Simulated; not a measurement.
Reactions of `B[C](=C)[SnH3]`.

Program: an electronic-structure code. Geometries: PBE0-D4/def2-TZVP. ΔE: electronic, gas phase. CBS: MP2 limit from def2 TZ/QZ plus the TZ coupled-cluster correction, frozen cores. This one scheme is used for every species. DFT in def2-TZVPP. def2 core potentials past Kr. For Br, Sn outer-core shells are correlated without core-valence functions, which leaves a few kJ/mol of doubt a bond. Scalar relativity is left out up to krypton. One conformer a species, not always the lowest.

```csv
reaction,HF/CBS(def2) (kJ/mol),ωB97X-V (kJ/mol),B2PLYP (kJ/mol),CCSD(T)/CBS(def2) (kJ/mol)
`B[C](=C)[SnH3]` + HBr → `[Br][SnH3]` + `BC=C`,-153,-127,-128,-123
`B[C](=C)[SnH3]` + `C=CNC` → `BN(C)C=C` + `C=[CH][SnH3]`,-124,-132,-134,-137
`B[C](=C)[SnH3]` + `NCF` → `BC(=C)NCF` + `[SnH4]`,20,9,14,23
`B[C](=C)[SnH3]` + orthosilicic acid → `BO[Si](O)(O)O` + `C=[CH][SnH3]`,-115,-106,-107,-103
```

Largest T1 diagnostic: 0.013, for `[SnH4]`.

Wall times of runs on species here: PBE0-D4/def2-TZVP vibrational analysis (11 runs), 3.5 s to 4.1 min each. They ran on 2 to 4 threads of various AMD EPYC, Arm Neoverse and Intel Xeon processors (where recorded). Some shared hosts; development build.
